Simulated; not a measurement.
Consider the formal exchange of groups at a C–C bond: `C=CCO` + `BO` → `OBCO` + `C=C`.

Gas-phase electronic energies from the program, PBE0-D4/def2-TZVP geometries. CCSD(T)/CBS adds triple-zeta CCSD(T) − MP2 to the extrapolated MP2 energy (def2 sets, frozen cores). This one scheme is used for every species. DFT in def2-TZVPP. B3LYP here is the variant with VWN-RPA as its local correlation; programs differ in this. HSE06 is defined as in plane-wave codes. Each species was taken in one conformer, which may not be the lowest.

| level | ΔE (kcal/mol) | difference from CCSD(T)/CBS |
| --- | --- | --- |
| LDA (SPW92) | -7.7 | -1.1 |
| PBE-D4 | -6.8 | -0.2 |
| B97M-V | -7.6 | -1.0 |
| PBE0-D4 | -6.8 | -0.2 |
| B3LYP-D4 | -6.6 | 0.0 |
| r2SCANh-D4 | -7.2 | -0.6 |
| r2SCAN0-D4 | -7.1 | -0.5 |
| HSE06-D4 | -6.8 | -0.2 |
| BHLYP-D4 | -6.6 | 0.0 |
| CAM-B3LYP-D4 | -6.9 | -0.3 |
| ωB97X-V | -6.5 | 0.1 |
| ωB97M-V | -7.0 | -0.4 |
| B2PLYP | -6.4 | 0.2 |
| PBE-QIDH | -6.4 | 0.2 |
| PBE | -7.0 | -0.4 |
| revPBE | -6.7 | -0.1 |
| BLYP | -6.7 | -0.1 |
| r2SCAN | -7.3 | -0.7 |
| B3LYP | -6.8 | -0.2 |
| r2SCANh | -7.2 | -0.6 |
| r2SCAN0 | -7.2 | -0.6 |
| HSE06 | -7.0 | -0.4 |
| BHLYP | -6.7 | -0.1 |
| CAM-B3LYP | -7.0 | -0.4 |
| LC-ωPBE | -7.3 | -0.7 |
| RPA@PBE/def2-TZVPP | -5.1 | 1.5 |
| HF/def2-SVP | -5.8 | 0.8 |
| MP2/def2-SVP | -4.7 | 1.9 |
| CCSD/def2-SVP | -5.3 | 1.3 |
| HF/def2-TZVPP | -5.7 | 0.9 |
| MP2/def2-TZVPP | -5.5 | 1.1 |
| SCS-MP2/def2-TZVPP | -5.2 | 1.4 |
| CCSD/def2-TZVPP | -6.2 | 0.4 |
| CCSD(T)/def2-TZVPP | -6.1 | 0.5 |
| HF/def2-QZVPP | -5.7 | 0.9 |
| MP2/def2-QZVPP | -5.8 | 0.8 |
| SCS-MP2/def2-QZVPP | -5.5 | 1.1 |
| HF/CBS(def2) | -5.7 | 0.9 |
| MP2/CBS(def2) | -6.0 | 0.6 |
| CCSD/CBS(def2) | -6.7 | -0.1 |
| CCSD(T)/CBS | -6.6 | 0 |

Largest T1 diagnostic among the species: 0.014.

At CCSD(T), def2-SVP lies +1.5 kcal/mol from the extrapolated value and def2-TZVPP +0.5 kcal/mol. Leaving LDA and LC-ωPBE aside and taking each functional with its dispersion term where it has one, the values, not all of them listed here, spread over 1.3 kcal/mol, from B97M-V to revPBE-D4.

CCSD(T)/CBS has its own doubt, a few kJ/mol and more with outer-core shells, so smaller differences from it don't rank the levels.

Wall times of runs on species here (5 to 10 atoms): revPBE-D4/def2-TZVPP single point (4 runs), 0.45 to 1.6 s each; CCSD(T)/def2-SVP single point (4 runs), 0.3 to 2 s each; LC-wPBE/def2-TZVPP single point (3 runs), 0.65 to 1.9 s each; wB97X-V/def2-TZVPP single point (4 runs), 1.5 to 6 s each; PBE0-D4/def2-TZVP relaxation (4 runs), 2.9 to 49 s each; PBE0-D4/def2-TZVP vibrational analysis (4 runs), 12 to 75 s each. They ran on 2 to 4 threads of various AMD EPYC and Arm Neoverse processors (where recorded). Some hosts were shared, and the program was a development build.
